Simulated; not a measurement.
`OC1(S)C[SiH2]1`. Charge 0, multiplicity 1.

Z-matrix (Å, degrees):
```
C
S 1 1.793
C 1 1.545 2 110.6
O 1 1.389 2 116.2 3 136.3
Si 1 1.860 2 118.1 3 -72.2
H 2 1.344 1 97.4 3 154.7
H 3 1.087 1 112.8 2 138.9
H 3 1.085 1 118.1 2 2.9
H 4 0.966 1 107.9 2 -59.7
H 5 1.476 1 118.7 2 -5.9
H 5 1.478 1 119.1 2 -156.5
```

What are the harmonic wavenumbers in cm⁻¹ at PBE0-D4/def2-TZVP (finite differences of forces, unscaled)? (An estimate is asked.)

Computed: 143, 270, 285, 325, 370, 426, 469, 528, 579, 632, 654, 770, 807, 879, 917, 966, 994, 1100, 1188, 1334, 1407, 2262, 2290, 2697, 3128, 3215, 3767.

Is this a minimum?

Yes, all 27 modes are real.

Give the ideal-gas thermochemistry at 298.15 K and 1 bar (rigid rotor, harmonic oscillator; point group C1, symmetry number 1).

Zero-point energy 193.8 kJ/mol; H(298) − E = 213.9 kJ/mol; entropy 333.5 J/(mol·K), of which translation 167.0, rotation 113.1, vibration 53.3; G(298) − E = 114.5 kJ/mol.

And at 400, 500, 600, 800 and 1000 K?


```csv
T (K),H − E (kJ/mol),S (J/mol/K),G − E (kJ/mol)
400,226.8,370.6,78.6
500,241.6,403.5,39.9
600,258.0,433.4,-2.0
800,294.3,485.5,-94.0
1000,334.1,529.7,-195.7
```

Wall-clock times of runs on this molecule (11 atoms): PBE0-D4/def2-TZVP relaxation, 43 s; PBE0-D4/def2-TZVP vibrational analysis, 3.1 min. They ran on 4 threads of Arm Neoverse V2. The hosts were shared with other jobs. The program was a development build.
